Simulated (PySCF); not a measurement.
BFH4O2Si. Atoms are numbered in the order given.

```xyz
9

B     -0.0482    -0.9630     0.0000
F     -0.8178    -2.0574     0.0000
O      1.3059    -1.0845     0.0000
H      1.6081    -2.0011     0.0000
O     -0.6382     0.2518     0.0000
Si     0.0087     1.8020     0.0000
H      0.8367     2.0134    -1.2189
H      0.8367     2.0134     1.2189
H     -1.1423     2.7402     0.0000
```
Charge 0, spin multiplicity 1.

Coordinates come from a B3LYP-D3(BJ)/def2-SVP optimisation. The structure was generated by enumeration, and PubChem lists no compound with its InChIKey, so it may never have been made. One conformer was computed; it need not be the lowest.

Calculation: PBE/def2-TZVP run with PySCF.

ESP charges are fitted to the potential on shells at 1.4 to 2.0 van der Waals radii. Atomic charges (e):

| atom | Löwdin | IAO | Mulliken | meta-Löwdin | ESP fit |
|---|---|---|---|---|---|
| B1 | -1.16 | 0.67 | 0.36 | 0.61 | 0.75 |
| F2 | 0.33 | -0.33 | -0.22 | -0.30 | -0.33 |
| O3 | 0.21 | -0.55 | -0.38 | -0.51 | -0.65 |
| H4 | 0.21 | 0.38 | 0.32 | 0.36 | 0.42 |
| O5 | 0.28 | -0.63 | -0.29 | -0.58 | -0.38 |
| Si6 | 0.23 | 0.83 | 0.28 | 0.70 | 0.34 |
| H7 | -0.03 | -0.13 | -0.03 | -0.09 | -0.05 |
| H8 | -0.03 | -0.13 | -0.03 | -0.09 | -0.05 |
| H9 | -0.04 | -0.12 | -0.02 | -0.09 | -0.05 |

Question: Give the Mayer and Wiberg (Löwdin basis) orders of the bonds. (The exact figures need the calculation; the answer reports its results.)

Answer: 
```tsv
bond	Mayer	Wiberg
B1–F2	1.20	2.06
B1–O3	1.35	2.01
O3–H4	0.87	0.94
B1–O5	1.28	1.90
O5–Si6	1.11	1.41
Si6–H7	0.94	0.96
Si6–H8	0.94	0.96
Si6–H9	0.95	0.97
```
